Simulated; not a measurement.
A made-up structure of C2H4ClSi (charge +1), singlet:

C1  (-0.477, 1.633, -0.235)
Si2  (0.800, 0.160, -0.246)
C3  (-0.145, -1.516, 0.373)
Cl4  (0.605, -3.181, 0.543)
H5  (-0.216, 2.777, -0.557)
H6  (-1.629, 1.446, 0.110)
H7  (2.389, 0.144, -0.661)
H8  (-1.327, -1.462, 0.672)
(Å)

It is relaxed with PBE-D4/def2-SVP and then PBE0-D4/def2-TZVP. Atoms count as bonded within 1.22 times the sum of their covalent radii (H–H: 0.88 Å). The end point is not checked to be a true minimum.

Question: Does its bonding change? (A judgement: the text doesn't fix the answer.)

Answer: Computed: No: no bond forms or breaks.

Where it ends: The first stage lowers the energy by 1.78 eV in 6 steps. It ends as C₂H₄ClSi ([CH2][SiH][CH][Cl]), total charge +1:
```xyz
8
angstrom
C -0.4258 1.4570 -0.2099
Si 0.7151 0.1429 -0.2197
C -0.1290 -1.3537 0.3332
Cl 0.5388 -2.8407 0.4855
H -0.1940 2.4789 -0.4970
H -1.4542 1.2890 0.0982
H 2.1342 0.1299 -0.5907
H -1.1850 -1.3032 0.6004
```

Labels in which every atom is bracketed show which atoms are joined, not bond orders.

For scale, one of the runs: PBE0-D4/def2-TZVP relaxation, 160 basis functions, launched by `dft run in.yaml --threads 2 --pin off --events-out ev --progress --plain --max-ram 4352MiB`. The run took about 13 s on 2 CPU threads of an AMD EPYC 9B45 (shared host).
